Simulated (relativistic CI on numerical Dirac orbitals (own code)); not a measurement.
Computed by Dirac-Coulomb-Breit CI, separate exchange-only KLI orbitals for each configuration, a model potential for QED, unscaled Slater integrals (own radial code, finite nucleus).

CI space (outside the closed core [Kr]): 4d10.4f14.5s, 4d10.4f14.5p, 4d10.4f13.5s2, 4d10.4f14.5d, 4d10.4f14.5f, 4d10.4f14.5g, 4d10.4f13.5s.5p, 4d9.4f14.5s2, 4d10.4f14.6s, 4d10.4f13.5s.5d, 4d10.4f14.6p, 4d9.4f14.5s.5p, 4d10.4f13.5s.5f, 4d10.4f14.6d, 4d10.4f13.5s.6s, 4d10.4f13.5s.5g. Double excitations out of closed p, d and f shells are left out; levels of such configurations are missing from the list, as are those of other unlisted configurations, and high levels can miss mixing partners.

At this charge energies of transitions that change n are usually good to better than 1 %, and those within a shell (Δn = 0) to a few per cent.

Outline of the computed level scheme of Og LVIII. Lowest level of each configuration: 4d10.4f14.5s 2S_1/2 at 0.00 eV; 4d10.4f14.5p 2P°_1/2 at 126.17 eV; 4d10.4f13.5s2 2F°_7/2 at 445.12 eV; 4d10.4f13.5s.5p 4D_7/2 at 557.27 eV; 4d10.4f14.5d 2D_3/2 at 720.27 eV; 4d10.4f14.5f 2F°_5/2 at 1015.03 eV; 4d9.4f14.5s2 2D_5/2 at 1038.02 eV; 4d9.4f14.5s.5p 4P°_5/2 at 1135.73 eV; 4d10.4f13.5s.5d 2H°_9/2 at 1162.03 eV.

Some strong electric-dipole decays among the lowest 45 levels: 4d10.4f13.5s.5d 4P°_5/2 → 4d10.4f13.5s.5p 4D_7/2 (1.3e+13 s⁻¹); 4d10.4f14.5d 2D_3/2 → 4d10.4f14.5p 2P°_1/2 (1.1e+13 s⁻¹); 4d10.4f13.5s.5d 2H°_11/2 → 4d10.4f13.5s.5p 2G_9/2 (1.1e+13 s⁻¹); 4d10.4f13.5s.5p 2F_7/2 → 4d10.4f13.5s2 2F°_7/2 (1.0e+13 s⁻¹); 4d10.4f13.5s.5p 2G_9/2 → 4d10.4f13.5s2 2F°_7/2 (1.0e+13 s⁻¹); 4d10.4f13.5s.5p 2G_7/2 → 4d10.4f13.5s2 2F°_5/2 (1.0e+13 s⁻¹); 4d10.4f13.5s.5p 2D_3/2 → 4d10.4f13.5s2 2F°_5/2 (9.0e+12 s⁻¹); 4d10.4f13.5s.5d 2D°_5/2 → 4d10.4f13.5s.5p 2G_7/2 (7.5e+12 s⁻¹).

LS names give the leading component of a level, which can be under half, so a name can repeat, a term be missing and a line seem to break the LS rules.

Run time: the run behind this took 0.95 s on one thread of Arm Neoverse V2. The host was shared with other jobs.
